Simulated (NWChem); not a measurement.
Species: Al2H4O4F2; SMILES of its parts [Al]([OH])([F])[OH].[OH][Al]([F])[OH]

```xyz
12

Al     0.1411     1.4032     0.0000
Al    -0.1411    -1.4032     0.0000
F      0.0000     0.0000     1.1885
O      1.7581     1.9499     0.0000
H      1.9744     2.8939     0.0000
O     -1.1999     2.4551     0.0000
H     -2.1279     2.1793     0.0000
F      0.0000     0.0000    -1.1885
O      1.1999    -2.4551     0.0000
H      2.1279    -2.1793     0.0000
O     -1.7581    -1.9499     0.0000
H     -1.9744    -2.8939     0.0000
```
Atoms are numbered in this order, from 1.

Level: PBE-D3(BJ)/def2-SVP (NWChem), optimised geometry, unscaled harmonic frequencies. 

Q: List the harmonic frequencies with IR intensities, and the thermochemistry.

A: 
```csv
frequency (cm⁻¹),IR intensity (km/mol)
34,2.0
70,67.9
75,0.0
160,0.0
180,0.0
186,329.1
195,66.3
201,0.0
212,60.3
214,2.0
232,0.0
253,0.0
301,49.6
358,0.0
445,0.0
525,59.7
544,0.0
562,198.8
564,449.4
577,0.0
592,0.0
596,343.7
789,256.8
830,0.0
943,0.0
956,248.0
3837,185.3
3837,0.0
3839,149.0
3839,0.0
```

```
Property                                                                             Value
-----------------------------------------------------------------------  -----------------
zero-point energy                                                            37.1 kcal/mol
thermal correction to the enthalpy at 298.15 K (with zero-point energy)      45.7 kcal/mol
heat capacity Cv                                                          42.8 cal/(mol K)
entropy at 298.15 K and 1 atm (symmetry number 2)                        109.6 cal/(mol K)
dipole moment                                                                       0.00 D
```

Rigid rotor and harmonic oscillator; modes under 100 cm⁻¹ make the entropy uncertain.
